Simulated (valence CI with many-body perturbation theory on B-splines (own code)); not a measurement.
## Ds7+ in brief

Calculated by configuration interaction combined with many-body perturbation theory (CI+MBPT): three valence electrons over a frozen Dirac-Fock core [Rn] 5f14, a basis of 9 s, 9 p, 10 d, 8 f, 5 g, 3 h, 1 i functions for each j, with the one-electron correlation potential Σ1, the two-electron term Σ2, the three-electron term Σ3, Breit, model QED; selected CI, second order for the rest, scaled by the run's own slope (own B-spline code, finite nucleus).

No measured levels were compared; by estimate terms of the open shell hold to 2 to 4 % of their energy, and close levels can change places; different configurations can be misplaced against each other by 1,000 to 8,000 cm⁻¹. Core correlation moves these levels by up to 17000 cm⁻¹, and in measured spectra 5 to 20 % of such shifts remained as error; rates that hang on mixing are uncertain with them. The list stops below the first excitations out of the core. The start configuration was taken from a lighter ion of the sequence.

Levels are named by their leading jj configuration (3d3/2^4 stands for four electrons in 3d with j = 3/2), which in mixed levels can hold well under half, so a name can repeat and another be missing.

Rates and lifetimes use the calculated energies. Strong lines usually hold to 10 to 20 %, long lifetimes can be off by a factor of two.

Task: What is the ground level?

Result: (6d3/2^3) J=3/2, composition 56 % 6d³ ⁴F + 32 % 6d³ ²D + 8 % 6d³ ²P, g = 0.653.

Task: Name the longest-lived excited levels whose lifetime is computed, and their main decay.

Result: (6d3/2^2 6d5/2) J=9/2 at 32446 cm⁻¹ lives 29.9 s, mostly by M1 to (6d3/2^2 6d5/2) J=7/2; (6d3/2^2 6d5/2) J=7/2 at 30889 cm⁻¹ lives 95.3 ms, mostly by M1 to (6d3/2^2 6d5/2) J=5/2; (6d3/2^2 6d5/2) J=1/2 at 31923 cm⁻¹ lives 9.45 ms, mostly by M1 to (6d3/2^3) J=3/2.

Task: Among levels below 278080 cm⁻¹, which E1 lines absorb most strongly from the ground level?

Result: to (6d3/2^2 7p1/2) J=3/2 at 53.12 nm, f = 0.308; to (6d3/2^2 7p1/2) J=1/2 at 49.73 nm, f = 0.116; to (6d3/2^2 7p1/2) J=5/2 at 55.86 nm, f = 0.0893.

Task: What is the ionisation energy?

Result: 98.297 eV.

Task: Where does the other parity begin?

Result: At (6d3/2^2 7p1/2) J=5/2, 179030 cm⁻¹.

Time and hardware: the calculation behind this needed 3 min of wall time on one thread of Intel Xeon at 2.3 GHz. The host was shared with other jobs.
